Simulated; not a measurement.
Start from `CC[CH2][SbH2]` and change one atom or group to get `CC[CH2][AlH][F]`.

PBE0-D4/def2-TZVP geometries, multiplicity 1. Each molecule was computed in one conformer, which needn't be the lowest.

Elements past krypton have def2 core potentials.

```tsv
property	`CC[CH2][SbH2]`
LUMO energy (PBE/def2-TZVPP) / eV	-0.92
size of the dipole moment (B3LYP/def2-TZVPP) / D	0.86
LUMO energy (B3LYP/def2-TZVPP) / eV	-0.42
size of the dipole moment (PBE/def2-TZVPP) / D	0.91
HOMO energy (PBE0/def2-TZVPP) / eV	-6.89
size of the dipole moment (ωB97M-V/def2-TZVPP) / D	0.82
```

(1) Give the same properties after the change, and the shifts. (An estimate is asked.)

Results:

(1) The calculation gave: 
```
                                          property  `CC[CH2][AlH][F]`  shift
                 LUMO energy (PBE/def2-TZVPP) / eV              -1.63  -0.71
  size of the dipole moment (B3LYP/def2-TZVPP) / D               1.88   1.02
               LUMO energy (B3LYP/def2-TZVPP) / eV              -1.10  -0.68
    size of the dipole moment (PBE/def2-TZVPP) / D               1.86   0.95
                HOMO energy (PBE0/def2-TZVPP) / eV              -7.81  -0.92
size of the dipole moment (ωB97M-V/def2-TZVPP) / D               1.84   1.02
```

With PBE0 the HOMO falls by 0.92 eV and the LUMO falls by 0.69 eV, so the gap widens by about 0.23 eV. PBE moves the HOMO by -0.67 eV and ωB97M-V by -1.04 eV. Dipoles are sizes alone; their direction can turn.

B3LYP here is the variant with VWN-RPA as its local correlation; programs differ in this.

Spin–orbit coupling is left out; it splits and shifts lone-pair levels of the heavy atoms by tenths of an eV.

Positive LUMOs are unbound, so they and the gaps depend on the basis.

Wall-clock times of runs on species here (13 atoms): PBE0-D4/def2-TZVPP single point (2 runs), 3.2 to 4 s each; wB97M-V/def2-TZVPP single point (2 runs), 13 to 15 s each; PBE0-D4/def2-TZVP relaxation (2 runs), 28 s to 2.1 min each. They ran on 4 threads of Arm Neoverse V1 or Intel Xeon Platinum 8259CL. The hosts were shared, so the times are rough. The program was a development build.
